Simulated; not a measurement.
Reaction: BHCl2 (dichloroborane, SMILES ClBCl) → BHCl (SMILES [BH]Cl, doublet) + Cl (doublet) (the B-Cl bond breaks)
Each species at its own B3LYP-D3(BJ)/def2-TZVP minimum.

Total energies in hartree. Open shells are spin-unrestricted; no spin-orbit coupling. Correlated methods leave the cores frozen. No relativity.

```tsv
species	HF/cc-pV(T+d)Z	CCSD(T)/cc-pV(T+d)Z	HF/cc-pV(Q+d)Z	CCSD(T)/cc-pV(Q+d)Z	CCSDT(Q)/cc-pV(T+d)Z
1: BHCl2 (SMILES ClBCl)	-944.39220	-944.92949	-944.40082	-944.98275	-944.93164
2: BHCl (SMILES Cl[BH], doublet)	-484.75890	-485.06291	-484.76408	-485.09197	-485.06444
3: Cl (doublet)	-459.48556	-459.67356	-459.48916	-459.69449	-459.67440
```

Task: Work out the bond dissociation energy (0 K, harmonic B3LYP-D3(BJ) zero-point energies) in kJ/mol: take Hartree-Fock from cc-pV(Q+d)Z, extrapolate the CCSD(T) correlation energy as X^-3 (X = 3, 4), and add CCSDT(Q) - CCSD(T) in cc-pV(T+d)Z. The further terms named in the bracket sum to -0.00485 hartree. 1 hartree = 2625.5 kJ/mol.

Result: 
Species 1: correlation (64·(-0.58193) - 27·(-0.53729))/37 = -0.61451; step -0.00215; E1 = -944.40082 + (-0.61451) + (-0.00215) = -945.01748
Species 2: correlation (64·(-0.32789) - 27·(-0.30401))/37 = -0.34532; step -0.00153; E2 = -484.76408 + (-0.34532) + (-0.00153) = -485.11093
Species 3: correlation (64·(-0.20533) - 27·(-0.18800))/37 = -0.21798; step -0.00084; E3 = -459.48916 + (-0.21798) + (-0.00084) = -459.70798
-1·E1 +1·E2 +1·E3 -0.00485 = 0.19372 hartree = 508.6 kJ/mol.
